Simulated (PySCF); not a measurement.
## NMR parameters of CoI(CO)4

CoI(CO)4, C4CoIO4.

Geometry (Å), atoms numbered from 1 in this order:
```xyz
10

Co    0.0175   -0.0024    0.0905
I     0.0744    0.0291    2.6868
C    -0.0112   -0.0222   -1.6663
O    -0.0248   -0.0402   -2.8031
C     1.8243   -0.0255    0.1940
O     2.9590   -0.0438    0.2613
C    -0.8815    1.5622    0.2363
O    -1.4508    2.5408    0.3375
C    -0.9015   -1.5526    0.2709
O    -1.4809   -2.5221    0.3966
```

GIAO calculations in PySCF 2.14.0 with density-fitted response routines on the PBE0-D3(BJ)/def2-SVP structure: isolated species, scalar relativity only through the core potential, equivalent atoms averaged; basis pcSseg-1 (pcSseg-2 on Co, def2-TZVP on I).

(1) Give the isotropic shieldings (ppm) with B3LYP, PBE, PBE0.

(2) And the chemical shifts, against references computed in the same way?

(3) Which part of the shielding of Co1 depends on the functional?

## Answers

(1) 
```tsv
atoms	environment	B3LYP	PBE	PBE0
Co1	Co bonded to 4 C, I	-3653	-2359	-3926
O4/O6/O8/O10	oxygen bonded to C	-106.3	-91.3	-106.2
C3/C5/C7/C9	carbon bonded to Co, O	-41.2	-25.7	-37.3
HOMO–LUMO gap (eV)	–	3.83	2.00	4.34
```

(2) 
```csv
atoms,"nucleus, reference",B3LYP,PBE,PBE0
O4/O6/O8/O10,"17O, H2O",440.3,426.0,440.8
C3/C5/C7/C9,"13C, TMS",220.4,205.7,221.7
```

(3) Diamagnetic: B3LYP 2171, PBE 2173, PBE0 2172 ppm; paramagnetic: B3LYP -5823, PBE -4532, PBE0 -6098 ppm. The diamagnetic part, set mainly by inner electrons, hardly moves; the paramagnetic part goes with low-lying magnetically allowed excitations and carries the spread.

I is described by an effective core potential, so it has no shielding of its own here; spin–orbit effects on the atoms bonded to it, which can be large, are absent, and the values of these neighbours are rough. The averaged C atoms aren't alike in the static structure (σ from -62 to -34 ppm); the average presumes fast exchange among these sites. Unscaled 17O shifts of doubly bonded oxygen tend to come out too high, by tens of ppm or more. Experimental scales use liquid or dissolved standards, which lie at an offset from isolated H2O (liquid H2O: subtract about 36 ppm).

Time and hardware: 3 timed runs behind this (inputs of 10 atoms) took 72 s to 1.8 min of wall time each, on one thread of Arm Neoverse V1. The hosts were shared with other jobs, which can slow a run.
